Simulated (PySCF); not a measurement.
## How methods differ on the ionisation energy of Cm(92+)

Cm(92+) [He] 2s2 (1S) → Cm(93+) [He] 2s1 (2S), as a difference of total energies. Computed with PySCF 2.14 in an even-tempered Gaussian basis (17 s from 87 bohr⁻², ratio 2.2; 8 p from 130 bohr⁻², ratio 2.4; 5 d from 400 bohr⁻², ratio 2.4; 5 f from 600 bohr⁻², ratio 2.4; 4 g from 890 bohr⁻², ratio 2.4), with the non-relativistic Hamiltonian (point nucleus). Correlated levels: nothing frozen; virtual orbitals above 40 to 60 times the deepest correlated orbital energy dropped. The calculations carry no spin-orbit coupling.

```csv
method,ionisation energy (eV)
UHF,29927.7
LDA,29917.2
PBE,29936.7
PBE0,29934.8
r2SCAN,29923.1
BP86,29937.4
M06-2X,29939.0
MP2 (all electrons),29943.9
SCS-MP2 (all electrons),29947.1
```

**Question.** How much does correlation contribute at MP2 (all electrons)?

**Answer.** 29943.9 − (29927.7) = 16.2 eV, measured against UHF.

The gap to the reference is mostly relativistic.

For comparison: 36000 ± 400 eV (theoretical estimate listed by NIST; NIST Atomic Spectra Database, ionization energies).
